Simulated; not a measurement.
C3H6Be⁺, that is BeMe(vinyl) with one electron fewer. The state is a doublet with charge 1. Geometry PBE0-D4/def2-TZVP, that of the neutral singlet; atoms count from 1.

```tsv
atom	x (Å)	y (Å)	z (Å)
Be1	-0.1871	-0.3661	0.3146
C2	-1.6588	-0.7557	1.0219
H3	-2.4579	-0.8587	0.2798
H4	-1.9854	0.0040	1.7402
H5	-1.6086	-1.7054	1.5661
C6	1.2772	0.0318	-0.3978
C7	1.4359	1.0936	-1.1947
H8	2.1783	-0.5658	-0.2421
H9	0.6184	1.7714	-1.4322
H10	2.3881	1.3510	-1.6558
```

Estimate the Mulliken populations from the PBE0/def2-TZVP orbitals of the program.


| atom | charge (e) | spin (α − β) |
| --- | --- | --- |
| Be1 | 0.36 | 0.08 |
| C2 | -0.42 | 0.18 |
| H3 | 0.19 | 0.00 |
| H4 | 0.19 | 0.01 |
| H5 | 0.19 | 0.00 |
| C6 | 0.00 | 0.38 |
| C7 | -0.14 | 0.36 |
| H8 | 0.21 | 0.00 |
| H9 | 0.21 | -0.01 |
| H10 | 0.22 | 0.00 |
Mulliken values depend strongly on the basis.

Where does the spin sit?

Summed by element: Be 0.08, C 0.92, H 0.00, of 1 unpaired in all. Largest on single atoms: C6 0.38, C7 0.36, C2 0.18.

And the Mayer bond orders between heavy atoms (over 0.3)?

Be1–C2 0.92 (1.68 Å); Be1–C6 1.01 (1.68 Å); C6–C7 1.59 (1.34 Å).
